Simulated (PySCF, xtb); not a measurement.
Al(Cl)(Br)(vinyl) (C2H3AlBrCl), SMILES [Al]([CH]=C)([Cl])[Br]. One conformer was computed; it need not be the lowest.

Harmonic wavenumbers (cm⁻¹) from GFN2-xTB in xtb at its own minimum, in rising order: 88, 93, 105, 187, 257, 357, 416, 585, 660, 928, 966, 1030, 1227, 1402, 1614, 2946, 3043, 3060.

Task: What does PBE0-D3(BJ)/def2-SVP run with PySCF 2.14.0 give at its own minimum? (An estimate is asked for; the answer gives what the named calculation found.)

Result: 76, 93, 128, 195, 288, 355, 468, 581, 693, 992, 1017, 1051, 1261, 1418, 1661, 3128, 3159, 3224. Paired by order, the mean absolute difference is 48 cm⁻¹ and the zero-point energies are 27.1 and 28.3 kcal/mol.
